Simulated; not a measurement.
CH6FNSi can be A, `CN[SiH2]F`, or B, `N[SiH2]CF`.

Program: an electronic-structure code. Geometries: PBE0-D4/def2-TZVP. ΔE: electronic, gas phase. CCSD(T)/CBS adds triple-zeta CCSD(T) − MP2 to the extrapolated MP2 energy (def2 sets, frozen cores). DFT in def2-TZVPP. Each species was taken in one conformer, which may not be the lowest.

A:

Z-matrix (Å, degrees):
```
C
N 1 1.449
H 1 1.096 2 112.9
H 1 1.094 2 111.2 3 122.0
H 1 1.092 2 109.4 3 -119.7
Si 2 1.693 1 125.5 3 98.3
H 2 1.007 1 113.9 3 -65.7
F 6 1.606 2 114.8 1 -76.1
H 6 1.481 2 108.5 1 41.1
H 6 1.480 2 108.0 1 165.7
```

B:

```xyz
10

N    -0.898   -1.335   -0.156
Si    0.545   -0.459    0.160
C     0.197    1.362   -0.206
F    -0.855    1.798    0.605
H    -0.870   -2.338   -0.241
H    -1.751   -1.037    0.291
H     1.063   -0.541    1.558
H     1.606   -0.957   -0.756
H     1.066    1.997   -0.005
H    -0.102    1.511   -1.249
```

Q: Which isomer does CCSD(T)/CBS put lower? Give the gap. (Best estimate.)

A: the program gave: A, by 190.6 kJ/mol.

Q: Give E(B) − E(A) in kJ/mol with r2SCAN-D4, CCSD(T)/def2-TZVPP, PBE-D4, PBE0-D4, HF/def2-TZVPP, BLYP-D4, CCSD/def2-TZVPP. (Best estimate.)

A: the program gave: r2SCAN-D4 183.0, CCSD(T)/def2-TZVPP 189.2, PBE-D4 173.7, PBE0-D4 179.9, HF/def2-TZVPP 194.2, BLYP-D4 178.4, CCSD/def2-TZVPP 190.3. None reverses the order clearly.

Q: Does the order hold for the free energy at 298.15 K (harmonic terms from PBE0-D4)? (Best estimate.)

A: the program gave: Yes: G(B) − G(A) = +183.2 kJ/mol, for one conformer each.

Largest T1 diagnostic: 0.011.

From BLYP to BHLYP (50 % exact exchange), in def2-TZVPP and without D4, E(B) − E(A) moves by +12.6 kJ/mol. Leaving LDA and LC-ωPBE aside and taking each functional with its dispersion term where it has one, the values, not all of them listed here, spread over 17.7 kJ/mol, from revPBE-D4 to BHLYP-D4. LDA lies +6.2 kJ/mol from PBE without D4.

Wall times of runs on species here (10 atoms): BLYP-D4/def2-TZVPP single point (2 runs), 2.2 to 2.3 s each; LC-wPBE/def2-TZVPP single point, 2.7 s; PBE0-D4/def2-TZVPP single point (2 runs), 2.9 to 3.2 s each; BHLYP-D4/def2-TZVPP single point (2 runs), 3.2 to 3.7 s each; PBE0-D4/def2-TZVP relaxation (2 runs), 37 to 42 s each; PBE0-D4/def2-TZVP vibrational analysis (2 runs), 2.2 to 3.2 min each. They ran on 2 threads of AMD EPYC 7R13 or Arm Neoverse V2. The hosts were shared, and the program was a development build.
